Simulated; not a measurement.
# One elementary step

Start structure (C₂H₇AlO₂, singlet), relaxed at PBE0-D4/def2-TZVP:

```csv
atom,x (Å),y (Å),z (Å)
Al1,-0.1863,0.3923,0.8249
C2,1.4845,-0.5655,1.0444
O3,-1.0408,0.4301,-0.6330
C4,-0.8392,-0.1172,-1.9003
H5,0.0859,-0.7053,-1.9676
O6,-0.8499,1.2391,2.1340
H7,2.2353,-0.2299,0.3229
H8,1.3501,-1.6396,0.8844
H9,1.8936,-0.4250,2.0472
H10,-1.6735,-0.7751,-2.1677
H11,-0.7861,0.6767,-2.6534
H12,-1.6735,1.7192,2.0640
```

The step: C₂H₇AlO₂ ([CH3][O][Al]([CH3])[OH]) → AlHO ([OH][Al]) + CH₂O ([CH2][O]) + CH₄; bonds formed: C2–H5; bonds broken: Al1–C2, Al1–O3, C4–H5. Program: an electronic-structure code. Basis: def2-TZVPP and def2-QZVPP. Cores are frozen in the correlated methods. Extrapolation: Hartree–Fock as exp(−7.88 √X), correlation as X^−2.97. Energies below are by CCSD(T) at an estimated basis limit (MP2 extrapolated from triple and quadruple zeta, plus CCSD(T) − MP2 in triple zeta).

**Question.** What are the electronic barrier and the energy of the step, from the start structure to the end structure? (To be estimated.)

**Answer.** The calculation gives: Barrier 96.55 kcal/mol; step energy 66.69 kcal/mol (uphill); reverse barrier, their difference, 29.86 kcal/mol. Barrier and step energy count from the start structure, the reverse barrier from the end structure.

The saddle point: One imaginary mode of 1232i cm⁻¹.
```
  pair  start (Å)  saddle (Å)  end (Å)
 C2–H5       3.32        1.32     1.09
Al1–C2       1.94        2.81     4.25
Al1–O3       1.69        1.78     2.58
 C4–H5       1.10        1.40     3.29
```

Zero-point energy (harmonic, PBE0-D4): ZPE is 57.45 kcal/mol at the start and 53.85 kcal/mol at the saddle, so the barrier goes from 96.55 to 92.94 kcal/mol.

No T1 diagnostic of these runs exceeds 0.021. The restricted Hartree–Fock reference is unstable towards an unrestricted one at one or more of these structures. A large double-excitation amplitude points to some diradical character; no triplet was computed.

Labels in which every atom is bracketed show which atoms are joined, not bond orders.

For scale, one of the runs: CCSD(T)/def2-TZVPP, 264 basis functions, launched by `dft run in.yaml --threads 8 --pin off --events-out ev --progress --plain --max-ram 19148MiB`. The run took 110 s on 8 CPU threads of an Arm Neoverse V1 (shared host), with 6.5 GiB of host memory at its peak.
